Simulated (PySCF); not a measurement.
# Spinor energies of Lr⁶⁶⁺ (lawrencium, charge +66)

Start: [Kr] 4d1; 4d5/2 filled at m_j = +5/2. Calculated with PySCF 2.14 in an even-tempered Gaussian basis (15 s from 13 bohr⁻², ratio 2.8; 14 p from 17 bohr⁻², ratio 2.8; 9 d from 17 bohr⁻², ratio 2.8; 3 f from 59 bohr⁻², ratio 3): generalised Hartree-Fock with the X2C-1e Hamiltonian and a Gaussian nucleus; one run each with spin-orbit coupling (SO) screened by Boettger's factors, then bare. This is a chosen level, not necessarily the ground level.

| spinor shell | electrons | ε, screened SO (eV) | ε, bare SO (eV) | weight of nominal j (bare SO) | rms radius, bare SO (bohr) |
| --- | --- | --- | --- | --- | --- |
| 1s1/2 | 2 | -158055.5 | -158046.9 | 1.000 | 0.0127 |
| 2s1/2 | 2 | -34426.7 | -34423.9 | 1.000 | 0.0516 |
| 2p1/2 | 2 | -33456.2 | -33606.7 | 1.000 | 0.0425 |
| 2p3/2 | 4 | -26628.6 | -26598.0 | 1.000 | 0.0538 |
| 3s1/2 | 2 | -11979.8 | -11978.9 | 1.000 | 0.131 |
| 3p1/2 | 2 | -11549.9 | -11585.7 | 1.000 | 0.123 |
| 3p3/2 | 4 | -9856.2 | -9848.4 | 1.000 | 0.144 |
| 3d3/2 | 4 | -9224.8 | -9246.9 | 1.000 | 0.123 |
| 4s1/2 | 2 | -5645.7 | -5645.5 | 1.000 | 0.275 |
| 4p1/2 | 2 | -5456.3 | -5468.2 | 1.000 | 0.266 |
| 4p3/2 | 4 | -4894.8 | -4892.1 | 1.000 | 0.293 |
| 4d5/2 | 1 | -4518.0 | -4513.4 | 1.000 | 0.288 |

Task: Where does 3d5/2 lie, and what is the 3d spin-orbit splitting (bare SO)?

Result: At -8891.6 eV, 355.30 eV above 3d3/2.

```csv
quantity,screened SO,bare SO
E (hartree),-33888.36922,-33897.93510
M_J,5/2,5/2
⟨J²⟩,8.750,8.750
⟨L²⟩,6.369,6.388
⟨S²⟩,1.119,1.139
```

Each row is a mean over spinors that exchange with the open shell spreads, by up to 22.242 eV (4p3/2).

Breit and QED terms are absent; they matter most for the inner s and p1/2 levels.

Densities and radii are taken from the X2C orbitals without a picture-change correction, which distorts them close to the nucleus.
